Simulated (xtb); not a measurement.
C₂H₁₀Cl₂O₂Si₃, SMILES C[Si](C)(O[SiH3])O[SiH](Cl)Cl. All values are semi-empirical tight-binding results from xtb (GFN2-xTB unless named), good for trends rather than for accurate numbers. Coordinates come from a GFN2-xTB optimisation. The structure was generated by enumeration, and PubChem lists no compound with its InChIKey, so it may never have been made. The values are those of a single conformer.

Optimised geometry:

```xyz
19

Si    -2.7900     1.0673     0.5474
O     -2.0728    -0.3291     0.1218
Si    -0.8653    -1.3089    -0.3264
C     -1.3876    -2.2934    -1.8532
C     -0.2886    -2.3218     1.1664
O      0.3822    -0.3533    -0.8224
Si     1.5090     0.7523    -0.5518
Cl     3.0636    -0.1289     0.3510
Cl     0.8028     2.2235     0.6094
H     -4.2078     0.7139     0.5637
H     -2.2869     1.4453     1.8666
H     -2.4755     2.0766    -0.4625
H     -1.6593    -1.6359    -2.6735
H     -2.2469    -2.9168    -1.6311
H     -0.5882    -2.9407    -2.1981
H     -0.0052    -1.6741     1.9921
H      0.5747    -2.9316     0.9173
H     -1.0702    -2.9849     1.5227
H      1.8674     1.2409    -1.8679
```

| Item | Result |
|---|---|
| orbital gap | 5.59 eV |
| dipole moment | 2.31 D |
| zero-point energy | 74.5 kcal/mol |
| G − E(el) at 298.15 K (modified RRHO) | 46.1 kcal/mol |
| static polarisability (D4 model) | 145.8 bohr³ |
| solvation energy, GFN2-xTB/ALPB(water) | 0.1 kcal/mol |
| solvation energy, GFN2-xTB/ALPB(acetonitrile) | -5.5 kcal/mol |

Computed atomic charges and the Wiberg bond orders between heavy atoms:
charges (e) Si1 0.52, O2 -0.44, Si3 0.63, C4 -0.21, C5 -0.21, O6 -0.44, Si7 0.58, Cl8 -0.20, Cl9 -0.20, H10 -0.08, H11 -0.09, H12 -0.09, H13 0.05, H14 0.04, H15 0.04, H16 0.05, H17 0.04, H18 0.04, H19 -0.03. Bond orders Si1–O2 1.04, O2–Si3 1.11, Si3–C4 0.88, Si3–C5 0.89, Si3–O6 0.95, O6–Si7 1.17, Si7–Cl8 1.12, Si7–Cl9 1.11.
